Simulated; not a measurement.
Reaction (formal exchange of groups at a B–C bond): `B/C=C(\Cl)C=C` + `C[SiH](N)Cl` → `BC[SiH](N)Cl` + `C=CC(=C)Cl`

Gas-phase electronic energies from the program, PBE0-D4/def2-TZVP geometries. CCSD(T)/CBS adds triple-zeta CCSD(T) − MP2 to the extrapolated MP2 energy (def2 sets, frozen cores). DFT in def2-TZVPP. B3LYP here is the variant with VWN-RPA as its local correlation; programs differ in this. Each species was taken in one conformer, which may not be the lowest.

`B/C=C(\Cl)C=C`:

Z-matrix (Å, degrees):
```
B
C 1 1.527
H 1 1.196 2 119.2
H 1 1.193 2 121.4 3 180.0
C 2 1.352 1 127.6 3 179.9
H 2 1.089 1 119.5 3 -0.0
C 5 1.452 2 122.5 1 -180.0
Cl 5 1.725 2 121.5 1 0.0
C 7 1.331 5 126.4 2 180.0
H 7 1.086 5 113.8 2 -0.0
H 9 1.083 7 121.7 5 0.0
H 9 1.083 7 120.6 5 -180.0
```

`C[SiH](N)Cl`:

Z-matrix (Å, degrees):
```
C
Si 1 1.853
H 1 1.092 2 110.6
H 1 1.092 2 110.4 3 120.5
H 1 1.093 2 110.6 3 -119.3
N 2 1.706 1 110.0 3 179.0
Cl 2 2.081 1 106.9 3 55.1
H 2 1.480 1 113.9 3 -60.4
H 6 1.008 2 119.7 1 169.1
H 6 1.008 2 120.0 1 -47.8
```

`BC[SiH](N)Cl`:

Z-matrix (Å, degrees):
```
C
Si 1 1.869
B 1 1.541 2 109.5
H 1 1.095 2 106.2 3 123.9
H 1 1.096 2 102.3 3 -120.7
Cl 2 2.079 1 107.6 3 -49.1
N 2 1.703 1 109.4 3 -173.2
H 2 1.478 1 113.1 3 66.7
H 3 1.198 1 120.0 2 -79.2
H 3 1.195 1 121.3 2 98.7
H 7 1.008 2 120.4 1 49.4
H 7 1.008 2 119.4 1 -166.8
```

`C=CC(=C)Cl`:

Z-matrix (Å, degrees):
```
C
C 1 1.329
H 1 1.083 2 121.6
H 1 1.083 2 120.7 3 180.0
C 2 1.453 1 126.4 3 0.0
H 2 1.087 1 119.9 3 -180.0
Cl 5 1.734 2 117.1 1 -0.0
C 5 1.331 2 123.5 1 180.0
H 8 1.081 5 122.1 2 180.0
H 8 1.083 5 119.4 2 -0.0
```

```csv
level,ΔE (kJ/mol),difference from CCSD(T)/CBS
r2SCAN-D4,16.5,5.7
PBE0-D4,14.1,3.3
B3LYP-D4,16.8,6.0
ωB97M-V,9.8,-1.0
HF/def2-TZVPP,12.0,1.2
MP2/def2-TZVPP,13.8,3.0
SCS-MP2/def2-TZVPP,12.9,2.1
CCSD/def2-TZVPP,9.4,-1.4
CCSD(T)/def2-TZVPP,10.8,0.0
HF/CBS(def2),11.9,1.1
CCSD(T)/CBS,10.8,0
```

Largest T1 diagnostic among the species: 0.011.

From PBE to PBE0 (25 % exact exchange), in def2-TZVPP and without D4, ΔE moves by −3.3 kJ/mol.

CCSD(T)/CBS has its own doubt, a few kJ/mol and more with outer-core shells, so smaller differences from it don't rank the levels.

Wall times of runs on species here (10 to 12 atoms): PBE0-D4/def2-TZVPP single point (4 runs), 2.4 to 3.4 s each on 2 to 4 threads; B3LYP-D4/def2-TZVPP single point (4 runs), 3.7 to 5.5 s each on 2 to 4 threads; PBE0-D4/def2-TZVP relaxation (4 runs), 18 to 72 s each on 2 to 4 threads, plus one NVIDIA H100 GPU for one of the runs; PBE0-D4/def2-TZVP vibrational analysis (2 runs), 95 s to 3.6 min each on 2 to 4 threads, plus one NVIDIA H100 GPU for one of the runs. They ran on various AMD EPYC and Arm Neoverse processors (where recorded). Some hosts and some GPUs were shared, and the program was a development build.
